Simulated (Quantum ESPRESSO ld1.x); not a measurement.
Rn II, 85 electrons, occupied as [Xe] 4f14 5d9.5 6s2 6p5 7p0.5 (fractional occupations, a model configuration).

All-electron calculation, Dirac Kohn-Sham, Engel-Vosko exchange with Perdew-Wang LDA correlation, spin-unpolarised, spherical densities, point nucleus; open shells fill j = l - 1/2 first. Program: ld1.x of Quantum ESPRESSO 7.5.

Energy parts (hartree):
total: -23623.67
kinetic: 28045.35
electron-nucleus: -60190.45
Hartree: 8948.92
exchange-correlation: -427.49

Orbitals (lengths in bohr, moments of r in powers of bohr; r(max) is where P^2 peaks):
1s1/2: occ. 2; eigenvalue (hartree) -3618.96; r(max) 0.009109
2s1/2: occ. 2; eigenvalue (hartree) -658.839; r(max) 0.05361
2p1/2: occ. 2; eigenvalue (hartree) -633.461; r(max) 0.03891
2p3/2: occ. 4; eigenvalue (hartree) -532.406; r(max) 0.04709
3s1/2: occ. 2; eigenvalue (hartree) -161.991; r(max) 0.1510
3p1/2: occ. 2; eigenvalue (hartree) -150.574; r(max) 0.1404
3p3/2: occ. 4; eigenvalue (hartree) -127.712; r(max) 0.1567
3d3/2: occ. 4; eigenvalue (hartree) -109.379; r(max) 0.1213
3d5/2: occ. 6; eigenvalue (hartree) -104.594; r(max) 0.1257
4s1/2: occ. 2; eigenvalue (hartree) -39.0576; r(max) 0.3379
4p1/2: occ. 2; eigenvalue (hartree) -34.0393; r(max) 0.3348
4p3/2: occ. 4; eigenvalue (hartree) -28.2959; r(max) 0.3674
4d3/2: occ. 4; eigenvalue (hartree) -20.2297; r(max) 0.3570
4d5/2: occ. 6; eigenvalue (hartree) -19.1595; r(max) 0.3666
4f5/2: occ. 6; eigenvalue (hartree) -8.63276; r(max) 0.3188
4f7/2: occ. 8; eigenvalue (hartree) -8.37389; r(max) 0.3232
5s1/2: occ. 2; eigenvalue (hartree) -7.92523; r(max) 0.7211
5p1/2: occ. 2; eigenvalue (hartree) -6.11229; r(max) 0.7497
5p3/2: occ. 4; eigenvalue (hartree) -4.91255; r(max) 0.8225
5d3/2: occ. 4; eigenvalue (hartree) -2.31275; r(max) 0.9174
5d5/2: occ. 5.5; eigenvalue (hartree) -2.14759; r(max) 0.9432
6s1/2: occ. 2; eigenvalue (hartree) -1.23695; r(max) 1.630
6p1/2: occ. 2; eigenvalue (hartree) -0.78908; r(max) 1.834
6p3/2: occ. 3; eigenvalue (hartree) -0.63297; r(max) 2.046
7p1/2: occ. 0.5; eigenvalue (hartree) -0.18733; r(max) 5.085
7p3/2: occ. 0; eigenvalue (hartree) -0.16906; r(max) 5.638

The highest occupied level is 7p1/2 at -5.098 eV. Summed over all electrons, <r^2> = 80.62 bohr^2, which gives a Langevin (diamagnetic) susceptibility term of -63.8 x 10^-6 cm^3/mol. The density falls to 0.001 e/bohr^3 at r = 4.43 bohr.

Time and hardware: the calculation behind this took 0.97 s of wall time on one thread of Intel Xeon at 2.6 GHz. The host was shared, so the time is rough.
